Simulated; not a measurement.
Reactions of CH4AlCl, SMILES `[CH3][AlH][Cl]`.

Calculated with an electronic-structure code (gas phase, PBE0-D4/def2-TZVP geometries, no zero-point term in ΔE). CBS: MP2 limit from def2 TZ/QZ plus the TZ coupled-cluster correction, frozen cores. This one scheme is used for every species. Functionals use def2-TZVPP. For Se outer-core shells are correlated without core-valence functions, which leaves a few kJ/mol of doubt a bond. Scalar relativity is left out up to krypton. One conformer a species, not always the lowest. Close contacts that the SMILES don't draw, and that count in the energies: S···B 2.35 Å in `CB(C)CS`.

```json
{"reaction": "`[CH3][AlH][Cl]` + `Cl[SiH2][SeH]` → `C[Se][SiH2]Cl` + `[AlH2][Cl]`", "r2SCAN-D4 (eV)": "0.52", "CCSD/CBS(def2) (eV)": "0.49"}
{"reaction": "`[CH3][AlH][Cl]` + `ClB[SiH]1C[SiH2]1` → `[Cl][AlH][Cl]` + `CB[SiH]1C[SiH2]1`", "r2SCAN-D4 (eV)": "-1.03", "CCSD/CBS(def2) (eV)": "-0.98"}
{"reaction": "`[CH3][AlH][Cl]` + `C=CCOB(O)O` → `C=C[CH2][AlH][Cl]` + `COB(O)O`", "r2SCAN-D4 (eV)": "-0.05", "CCSD/CBS(def2) (eV)": "0.12"}
{"reaction": "`[CH3][AlH][Cl]` + `[SiH3]N[SiH3]` → `[CH3][AlH][N]([SiH3])[SiH3]` + HCl", "r2SCAN-D4 (eV)": "0.67", "CCSD/CBS(def2) (eV)": "0.68"}
{"reaction": "`[CH3][AlH][Cl]` + `C[SiH](S)Cl` → `[CH3][AlH][SiH](C)S` + Cl₂", "r2SCAN-D4 (eV)": "4.75", "CCSD/CBS(def2) (eV)": "4.75"}
{"reaction": "`[CH3][AlH][Cl]` + `CB(C)CS` → `[CH3][Al]([SH])[Cl]` + `CB(C)C`", "r2SCAN-D4 (eV)": "-1.74", "CCSD/CBS(def2) (eV)": "-1.76"}
```

Q: Give the CCSD(T)/CBS values in the same order. (Estimate.)

A: The calculation gave: 0.48, -1.03, 0.08, 0.64, 4.71, -1.71 eV.

Largest T1 diagnostic: 0.015, for `ClB[SiH]1C[SiH2]1`.

Wall times of runs on species here (2 to 15 atoms): PBE0-D4/def2-TZVPP single point (19 runs), 0.2 to 4.8 s each on 2 to 4 threads, plus one NVIDIA H100 GPU for 2 of the runs; PBE0-D4/def2-TZVP vibrational analysis (13 runs), 1.5 s to 2.8 min each on 2 to 4 threads. They ran on various AMD EPYC, Arm Neoverse and Intel Xeon processors (where recorded). Some hosts and some GPUs were shared, and the program was a development build.
